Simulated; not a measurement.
```yaml
crystal:
  periodic: [true, true, true]
  atoms:
    - {symbol: C, position_ang: [-1.840476, -1.680380, -1.643750]}
    - {symbol: C, position_ang: [-0.538498, -1.856394, -0.863063]}
    - {symbol: C, position_ang: [-0.573842, -2.911529, 0.130274]}
    - {symbol: C, position_ang: [-0.030171, -0.623018, -0.462793]}
    - {symbol: C, position_ang: [1.201910, -0.148013, -0.706716]}
    - {symbol: C, position_ang: [1.678323, 1.348452, -0.157458]}
    - {symbol: C, position_ang: [0.815416, 2.054830, 0.787782]}
    - {symbol: C, position_ang: [1.228561, 3.119926, 1.209688]}
    - {symbol: O, position_ang: [0.657220, 3.753134, 2.289108]}
    - {symbol: O, position_ang: [2.366795, 3.701719, 0.901464]}
    - {symbol: C, position_ang: [-0.346443, 1.286683, 1.224013]}
    - {symbol: C, position_ang: [-0.949266, 0.183575, 0.632063]}
    - {symbol: H, position_ang: [-2.255739, -2.611493, -2.191077]}
    - {symbol: H, position_ang: [-1.843739, -0.848081, -2.493334]}
    - {symbol: H, position_ang: [-2.600573, -1.496398, -1.076464]}
    - {symbol: H, position_ang: [0.187941, -2.088379, -1.656048]}
    - {symbol: H, position_ang: [0.278664, -2.989925, 0.790793]}
    - {symbol: H, position_ang: [-0.736574, -3.931003, -0.184584]}
    - {symbol: H, position_ang: [-1.305587, -2.559019, 0.931532]}
    - {symbol: H, position_ang: [1.627810, -0.450540, -1.491743]}
    - {symbol: H, position_ang: [2.420629, 1.653375, -0.441991]}
    - {symbol: H, position_ang: [2.535190, 4.522205, 1.338331]}
    - {symbol: H, position_ang: [-0.881065, 1.796749, 1.863313]}
    - {symbol: H, position_ang: [-1.597957, -0.313660, 0.918796]}
basis:
  gaussian: {orbitals: "6-31G*"}
hamiltonian: {xc: {name: r2SCANh}}
accuracy: high
output: {forces: true}
```

```sh
$ dft run in.yaml --threads 4 --pin off --events-out ev --progress --plain --max-ram 66560MiB --backend cpu
```

It prints (some lines left out):

```
Error: YAML parse error: error: line 2 column 3: crystal: missing field `lattice` (a structure is typed as `lattice` and `atoms`, a molecule's as `atoms` in Å alone, or read from a run's directory, `checkpoint`)
 --> <input>:2:3
1 | crystal:
2 |   periodic: [true, true, true]
3 |   atoms:
4 |     - {symbol: C, position_ang: [-1.840476, -1.680380, -1.643750]}
```

Problem. What is wrong with this run?

Solution. The molecule is marked periodic without a cell. The input was rejected before any iteration.
